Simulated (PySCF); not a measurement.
Species: CH₄BrNSi.
InChI=1S/CH4BrNSi/c1-3-4-2/h1,4H2

Method: EOM-IP-CCSD/aug-cc-pVDZ in PySCF, restricted Hartree–Fock reference, 16 core orbitals frozen, non-relativistic, gas phase, PBE0-D3(BJ)/def2-SVP geometry.

Hartree–Fock orbital energies give these Koopmans values (eV): HOMO 11.01, HOMO-1 11.29, HOMO-2 11.53, HOMO-3 12.41, HOMO-4 13.67, HOMO-5 14.32, HOMO-6 16.50, HOMO-7 17.64.

**Question.** What vertical ionisation energies does EOM-IP-CCSD give?

**Answer.** 
| leading hole (HF orbital) | Koopmans (eV) | EOM-IP-CCSD (eV) | change (eV) | one-hole share |
| --- | --- | --- | --- | --- |
| HOMO | 11.01 | 9.69 | -1.32 | 0.94 |
| HOMO-1 | 11.29 | 10.68 | -0.61 | 0.96 |
| HOMO-2 | 11.53 | 10.88 | -0.65 | 0.96 |
| HOMO-3 | 12.41 | 12.05 | -0.36 | 0.96 |
| HOMO-4 | 13.67 | 12.94 | -0.73 | 0.95 |
| HOMO-5 | 14.32 | 13.62 | -0.70 | 0.94 |
| HOMO-6 | 16.50 | 14.93 | -1.57 | 0.93 |
| HOMO-7 | 17.64 | 16.07 | -1.57 | 0.92 |

**Question.** Does the order of the lines follow the orbital energies?

**Answer.** Yes, no two lines change places. The corrections run from -1.57 to -0.36 eV, with a mean of -0.94 eV over the 8 lines; no line lies above its Koopmans value. Koopmans values leave out both the relaxation of the orbitals and the change in correlation energy.

**Question.** At what kinetic energies would He II light (40.81 eV) eject these electrons?

**Answer.** 31.12 eV (HOMO), 30.13 eV (HOMO-1), 29.93 eV (HOMO-2), 28.76 eV (HOMO-3), 27.87 eV (HOMO-4), 27.19 eV (HOMO-5), 25.88 eV (HOMO-6), 24.74 eV (HOMO-7).

**Question.** What total energy has the lowest final state, and which wavelength reaches it?

**Answer.** E(CCSD) + ionisation energy = -2956.60461 + 0.35592 = -2956.24869 Eh, at the geometry of the initial state. The threshold wavelength is 1239.84 eV nm/9.69 eV = 128.0 nm.

One root was sought for each valence orbital with −ε under 21 eV, eight at most, so deeper holes and satellites are missing; no vibrational structure.

Shape of the structure used: `[CH2:1]=[N:2][SiH2:3][Br:4]`: C1–N2–Si3–Br4 118°.

One conformer stands for the species.

The PySCF run behind this (8 atoms in its input) took 3.1 min on one thread of Intel Xeon 6975P-C, with a peak memory of 2.5 GiB. The host was shared with other jobs, which can slow a run.
